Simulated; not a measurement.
The numbers below are computed, except where a source is named.
Polarisability of the nobelium ion No+, [Rn] 5f14 7s1, at imaginary frequency. Level of theory: scalar-relativistic Kohn-Sham, LB94 model potential, spin-unpolarised, spherical densities, finite nucleus; Fermi nuclear charge, rms radius 5.9 fm (estimated from 0.836 A^(1/3) + 0.57 fm) (a radial shooting solver on a logarithmic mesh with Libxc functionals). Response by self-consistent Sternheimer equations with the Hartree and adiabatic LDA kernel, the relativistic mass of each level held fixed and spin-orbit coupling left out.

w (hartree),alpha1(iw) (bohr^3),alpha2(iw) (bohr^5)
0.00266,30.22,383.8
0.0143,30.12,380.5
0.0360,29.63,363.0
0.0697,28.14,318.6
0.118,25.10,251.2
0.186,20.61,183.4
0.280,15.72,128.9
0.413,11.52,87.82
0.605,8.369,57.40
0.892,6.031,35.86
1.35,4.165,21.23
2.12,2.609,11.51
3.59,1.383,5.304
6.94,0.5464,1.817
17.5,0.1230,0.3479

Static values: alpha1 = 30.22 bohr^3 (4.478 angstrom^3; uncoupled 51.41), alpha2 = 384.0 bohr^5, alpha3 = 3194 bohr^7. C6 = 236.3, C8 = 10800, triple-dipole C9 = 4589 atomic units. One-pole (London) frequency 4 C6 / (3 alpha1^2) = 0.345 hartree, against 0.539 for minus the highest occupied eigenvalue.

The run behind this took 1 s on one thread (processor not recorded).
